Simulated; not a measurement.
# Relaxing a trial structure of C6H3FZr

The starting geometry of this gas-phase triplet was optimised with GFN2-xTB.

```yaml
atoms:
  - { symbol: C, position_ang: [-0.7873, 0.1564, 3.3161] }
  - { symbol: C, position_ang: [-0.6151, -0.0561, 2.1352] }
  - { symbol: C, position_ang: [0.9295, 1.6029, -1.2498] }
  - { symbol: C, position_ang: [1.5036, 2.5894, -1.6599] }
  - { symbol: C, position_ang: [0.1498, -1.7694, -0.7407] }
  - { symbol: C, position_ang: [0.3651, -2.8829, -1.1513] }
  - { symbol: F, position_ang: [-2.2555, 0.5934, -0.7420] }
  - { symbol: Zr, position_ang: [-0.4809, 0.2943, -0.0852] }
  - { symbol: H, position_ang: [-0.9140, 0.3638, 4.3464] }
  - { symbol: H, position_ang: [2.0091, 3.4600, -1.9869] }
  - { symbol: H, position_ang: [0.5517, -3.8556, -1.5211] }
```

Task: Predict what it relaxes into with PBE0-D4/def2-SVP.

Result: A new bond forms, giving a structure given below by its coordinates. Contacts that close: C2–C5 (3.43 → 1.66 Å).

The energy falls by 1.53 eV over 19 steps:

```tsv
step	E − E(last) (eV)
1	1.531
3	0.972
5	0.855
7	0.584
9	0.250
11	0.032
13	0.007
15	0.001
17	0.000
19	0.000
```

Final geometry (Å):

```csv
atom,x (Å),y (Å),z (Å)
C,-0.4158,-0.7247,2.5254
C,-0.4757,-0.3971,1.3109
C,0.7212,2.1048,-1.2936
C,1.5725,2.9012,-1.6803
C,-0.1676,-1.3613,-0.0037
C,0.1782,-2.5723,0.0064
F,-2.5983,0.8661,-1.1576
Zr,-0.7925,0.6630,-0.5880
H,-0.3662,-0.9768,3.5712
H,2.3199,3.5991,-2.0189
H,0.4803,-3.6058,-0.0110
```

No frequencies were run, so the end isn't proven a minimum. Open shells are spin-unrestricted. The triplet needn't be the ground state. Atoms past krypton carry core potentials, without spin–orbit terms. Run with an electronic-structure code, 5.1 min on 2 threads of Arm Neoverse V2 (shared host).
